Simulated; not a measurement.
Ideal-gas functions of CH4BClSi (`Cl[SiH]1BC1`) at 600 K and 1 bar, from a frequency run at PBE0-D4/def2-TZVP.

Molar mass 90.39 g/mol, point group C1 (symmetry number 1), electronic degeneracy 1, moments of inertia 38.02, 205.265, 209.536 u Å². Harmonic wavenumbers (cm⁻¹, unscaled): 161, 203, 314, 504, 558, 610, 652, 738, 787, 861, 875, 990, 1182, 1443, 2265, 2714, 3082, 3156.

Use S(trans) = R[1.5 ln M + 2.5 ln T − 1.1517]; rotational temperatures θ = 24.2544 K / I; S(rot) = R[ln(√π/σ · √(T³/θAθBθC)) + 1.5]; for each mode x = 1.438777 ν̃/T, S = R[x/(eˣ − 1) − ln(1 − e⁻ˣ)] and H = RT x/(eˣ − 1); 1 cm⁻¹ = 0.0119627 kJ/mol; R = 8.31446 J/(mol·K).

Question: By hand: the entropy, in J/(mol·K).

Answer: Translation 179.6. Rotation: θ = 0.6379, 0.1182, 0.1158 K, giving 116.7. Vibration, mode by mode: 16.28, 14.38, 10.87, 7.23, 6.49, 5.86, 5.40, 4.58, 4.17, 3.62, 3.53, 2.84, 1.97, 1.20, 0.24, 0.09, 0.04, 0.04, in all 88.8. Electronic 0.0. Sum 385.1 J/(mol·K).

Question: By hand: H − E and G − E in kJ/mol, counted from the electronic energy.

Answer: Zero-point energy ½ × 21095 × 0.0119627 = 126.2; thermal vibration 29.8; translation, rotation and pV give 4 RT = 20.0. H − E = 176.0 kJ/mol, and G − E = 176.0 − 600 × 385.1/1000 = -55.1 kJ/mol.

Vibration gives 23 % of the entropy. The sum counts one conformer and one mirror image; others add a mixing term.

Wall times of runs on this molecule (8 atoms): PBE0-D4/def2-TZVP relaxation, 26 s; PBE0-D4/def2-TZVP vibrational analysis, 90 s. They ran on 2 threads of Arm Neoverse V2. The hosts were shared, and the program was a development build.
